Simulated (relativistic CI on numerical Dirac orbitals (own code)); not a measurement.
Inner-shell lines of Md LXXIII

Method of calculation: Dirac-Coulomb-Breit CI, separate exchange-only KLI orbitals for each configuration, model QED (radiative potential, 1s self-energy scaled to tabulated hydrogen-like ionisation energies), valence Slater integrals scaled by 0.9 (own radial code, finite nucleus).

Configurations in the expansion (outside the closed core 2s2 2p6 3s2 3p6 3d10): 1s²4s, 1s4s4p, 1s4s5p, 1s4p5p, 1s²4p, 1s4p². Levels of other configurations are missing.

The table holds the strongest lines. The upper levels have an inner-shell vacancy. Auger decay, open to those above the ionisation limit, is not computed, and radiative decays to configurations outside the model are missing too. Absolute energies can be off by a few tenths of a per cent, and at this charge the scaling can make term splittings too narrow, so close lines can change order. LS names give the leading component, which can be well under half, for lower levels too. Brackets number the levels in order of energy.

| E (eV) | Upper | Lower | A (s⁻¹) | gA (s⁻¹) |
| --- | --- | --- | --- | --- |
| 144688.0 | 1s4s4p ⁴P°3/2 [5] | 1s²4s ²S1/2 [1] | 2.34e+15 | 9.35e+15 |
| 144691.9 | 1s4p² ⁴P1/2 [7] | 1s²4p ²P°1/2 [2] | 3.60e+15 | 7.21e+15 |
| 144701.3 | 1s4p² ⁴P3/2 [12] | 1s²4p ²P°3/2 [3] | 2.06e+15 | 8.26e+15 |
| 144704.0 | 1s4p² ²D5/2 [14] | 1s²4p ²P°3/2 [3] | 2.38e+15 | 1.43e+16 |
| 145240.8 | 1s4p² ⁴P3/2 [12] | 1s²4p ²P°1/2 [2] | 1.35e+15 | 5.39e+15 |
| 145243.1 | 1s4p² ²P1/2 [13] | 1s²4p ²P°1/2 [2] | 5.56e+15 | 1.11e+16 |
| 145251.1 | 1s4s4p ²P°3/2 [9] | 1s²4s ²S1/2 [1] | 5.42e+15 | 2.17e+16 |
| 145257.2 | 1s4p² ²D3/2 [15] | 1s²4p ²P°1/2 [2] | 4.20e+15 | 1.68e+16 |
| 145262.5 | 1s4p² ⁴P5/2 [16] | 1s²4p ²P°3/2 [3] | 1.42e+15 | 8.54e+15 |
| 145267.2 | 1s4s4p ²P°1/2 [10] | 1s²4s ²S1/2 [1] | 5.42e+15 | 1.08e+16 |
| 145269.7 | 1s4p² ²P3/2 [17] | 1s²4p ²P°3/2 [3] | 8.30e+15 | 3.32e+16 |
| 145279.3 | 1s4p² ²S1/2 [18] | 1s²4p ²P°3/2 [3] | 4.17e+15 | 8.34e+15 |
| 147056.7 | 1s4p5p ²D5/2 [33] | 1s²4p ²P°3/2 [3] | 1.10e+15 | 6.59e+15 |
| 147299.6 | 1s4p5p ²P3/2 [30] | 1s²4p ²P°1/2 [2] | 1.27e+15 | 5.08e+15 |
| 147300.6 | 1s4p5p ²P1/2 [31] | 1s²4p ²P°1/2 [2] | 2.73e+15 | 5.46e+15 |
| 147311.1 | 1s4s5p ²P°3/2 [26] | 1s²4s ²S1/2 [1] | 1.74e+15 | 6.98e+15 |
| 147311.2 | 1s4p5p ²D3/2 [32] | 1s²4p ²P°1/2 [2] | 1.46e+15 | 5.86e+15 |
| 147313.4 | 1s4s5p ²P°1/2 [27] | 1s²4s ²S1/2 [1] | 2.71e+15 | 5.42e+15 |
| 147324.5 | 1s4p5p ²D5/2 [40] | 1s²4p ²P°3/2 [3] | 2.26e+15 | 1.36e+16 |
| 147331.1 | 1s4p5p ²P3/2 [42] | 1s²4p ²P°3/2 [3] | 1.76e+15 | 7.04e+15 |

The calculation behind this took 0.4 s of wall time on one thread (processor not recorded).
